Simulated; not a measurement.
Effect of the nuclear size on the seaborgium ion Sg+, [Rn] 5f14 6d3 7s2. Calculated with a radial shooting solver on a logarithmic mesh with Libxc functionals: Dirac Kohn-Sham, exchange-only LDA, spin-unpolarised, spherical densities, finite nucleus; open shells are shared between the two j in proportion to 2j + 1; Fermi nuclear charge, rms radius 5.97 fm. The rms radius is varied about that value; shifts are against it.

| rms radius (fm) | total energy shift (eV) | density at nucleus (e/bohr^3) | 1s1/2 shift (meV) | 2s1/2 shift (meV) | 6s1/2 shift (meV) | 6p1/2 shift (meV) | 7s1/2 shift (meV) | 6d5/2 shift (meV) | 7p1/2 (empty) shift (meV) |
|---|---|---|---|---|---|---|---|---|---|
| 5.2088 | -347 | 2.278e+07 | -127000 | -25200 | -102 | -5.96 | -10.1 | 5.19 | 1.24 |
| 5.71 | -119 | 2.116e+07 | -43500 | -8610 | -34.8 | -2.05 | -3.44 | 1.77 | 0.423 |
| 5.9666 | 0 | 2.043e+07 | 0.000 | 0.000 | 0.000 | 0.000 | 0.000 | 0.000 | 0.000 |
| 6.5155 | 257 | 1.904e+07 | 94400 | 18700 | 75.3 | 4.48 | 7.44 | -3.84 | -0.914 |
| 6.9213 | 450 | 1.813e+07 | 165000 | 32600 | 132 | 7.86 | 13.0 | -6.73 | -1.60 |

Slopes of the eigenvalues against <r^2> in GHz/fm^2, as finite differences over the two radii next to the reference (eigenvalue slopes, not the field-shift constants of lines): 1s1/2 3390000, 2s1/2 670000, 6s1/2 2700, 6p1/2 160, 7s1/2 267, 6d5/2 -138, 7p1/2 (empty) -32.8.

Timing: 5 timed runs behind this took 0.3 to 0.41 s of wall time each (median 0.38 s), on one thread (processor not recorded).
